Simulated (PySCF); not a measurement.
C3H12GaP, neutral, multiplicity 1.

```xyz
17

Ga     0.0000     0.0000     0.5761
C     -0.9121     1.7669     0.8069
H     -0.3339     2.5967     0.3687
H     -1.0225     1.9811     1.8843
H     -1.9236     1.7762     0.3691
C      1.9862    -0.0935     0.8069
H      2.2269    -0.1051     1.8843
H      2.5000     0.7778     0.3691
H      2.4158    -1.0092     0.3687
C     -1.0741    -1.6734     0.8069
H     -1.2045    -1.8760     1.8843
H     -0.5764    -2.5540     0.3691
H     -2.0819    -1.5876     0.3687
P      0.0000     0.0000    -2.1173
H     -1.2292     0.0503    -2.8293
H      0.5710    -1.0897    -2.8293
H      0.6582     1.0394    -2.8293
```
Charge 0, spin multiplicity 1.

Coordinates come from a B3LYP-D3(BJ)/def2-SVP optimisation. The isomer is the one that the SMILES or the coordinates give; other isomers of the formula were not compared.

Level of theory: PBE0/pcSseg-1 (PySCF). Non-relativistic, no solvent.

Computed absolute GIAO shielding of each atom: isotropic value and principal components (ppm):
| atom | σ(iso) | σ11 | σ22 | σ33 | span |
|---|---|---|---|---|---|
| Ga1 | 1297.8 | 1262.4 | 1315.4 | 1315.4 | 53.0 |
| C2 | 190.4 | 187.8 | 190.7 | 192.6 | 4.9 |
| H3 | 31.5 | 26.8 | 29.0 | 38.8 | 12.0 |
| H4 | 31.5 | 26.8 | 28.0 | 39.7 | 12.9 |
| H5 | 31.5 | 26.8 | 29.0 | 38.8 | 12.0 |
| C6 | 190.4 | 187.8 | 190.7 | 192.6 | 4.9 |
| H7 | 31.5 | 26.8 | 28.0 | 39.7 | 12.9 |
| H8 | 31.5 | 26.8 | 29.0 | 38.8 | 12.0 |
| H9 | 31.5 | 26.8 | 29.0 | 38.8 | 12.0 |
| C10 | 190.4 | 187.8 | 190.7 | 192.6 | 4.9 |
| H11 | 31.5 | 26.8 | 28.0 | 39.7 | 12.9 |
| H12 | 31.5 | 26.8 | 29.0 | 38.8 | 12.0 |
| H13 | 31.5 | 26.8 | 29.0 | 38.8 | 12.0 |
| P14 | 536.8 | 530.6 | 539.9 | 539.9 | 9.2 |
| H15 | 28.4 | 24.3 | 24.9 | 36.0 | 11.7 |
| H16 | 28.4 | 24.3 | 24.9 | 36.0 | 11.7 |
| H17 | 28.4 | 24.3 | 24.9 | 36.0 | 11.7 |
